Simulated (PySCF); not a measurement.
C5H9BrO.
Numbering: `[CH3:1][O:2][CH2:3]/[CH:4]=[CH:5]\[CH2:6][Br:7]` (hydrogens: H8, H9, H10 on C1; H11, H12 on C3; H13 on C4; H14 on C5; H15, H16 on C6)

The closed-shell SCF was solved with PySCF and density fitting under several settings on one GFN2-xTB geometry (grid level 2 and gas phase unless stated).

```tsv
settings	basis functions	SCF cycles	E (Eh)	HOMO (eV)	LUMO (eV)	dipole (D)
PBE0/pcSseg-1	188	12	-2844.3605	-7.27	-0.94	1.44
PBE0/def2-SVPD	236	12	-2844.1797	-7.34	-1.09	1.45
PBE0/6-31G, grid level 3	99	12	-2844.2134	-7.09	-0.74	1.66
```

Task: Estimate the rows for these settings: (1) PBE0/pcseg-1, start guess huckel, energy threshold 1e-07 Eh; (2) PBE0/cc-pVDZ; (3) wB97X-D/def2-SVPD.

Result: 
```csv
settings,basis functions,SCF cycles,E (Eh),HOMO (eV),LUMO (eV),dipole (D)
"PBE0/pcseg-1, start guess huckel, energy threshold 1e-07 Eh",156,15,-2844.3121,-7.29,-0.95,1.45
PBE0/cc-pVDZ,156,12,-2844.6538,-7.11,-0.77,1.44
wB97X-D/def2-SVPD,236,13,-2844.7633,-9.19,0.67,1.46
```

Task: Over all rows, what range does the HOMO–LUMO gap span?

Result: From 6.25 eV (PBE0/def2-SVPD) to 9.86 eV (wB97X-D/def2-SVPD). The functional of the narrowest has 25 % exact exchange, that of the widest range-separated exact exchange.

Task: Compare two rows with the functional PBE0: PBE0/cc-pVDZ and PBE0/6-31G, grid level 3. Which energy is lower, and by how much?

Result: PBE0/cc-pVDZ (156 functions) lies 0.4404 Eh or 276 kcal/mol below PBE0/6-31G, grid level 3 (99 functions).

wB97X-D ran without the empirical dispersion term, which would shift the total energy alone. Cycle counts include a coarse-grid stage where the run had one.

Conformer computed: `[CH3:1][O:2][CH2:3]/[CH:4]=[CH:5]\[CH2:6][Br:7]`: C1–O2–C3–C4 -177°, O2–C3–C4–C5 -172°, C4–C5–C6–Br7 -73°.

One conformer stands for the species.

Wall-clock times with 16 atoms in the input: PBE0/6-31G NMR shielding, 11 s; PBE0/cc-pVDZ indirect spin-spin coupling, 21 s; PBE0/pcSseg-1 NMR shielding, 21 s; TDDFT PBE0/pcseg-1, 24 s; TDDFT PBE0/def2-SVPD, 31 s; TDDFT wB97X-D/def2-SVPD, 58 s. They ran on one thread of AMD EPYC 9R14. This isn't a like-for-like benchmark. The hosts were shared with other jobs, which can slow a run.
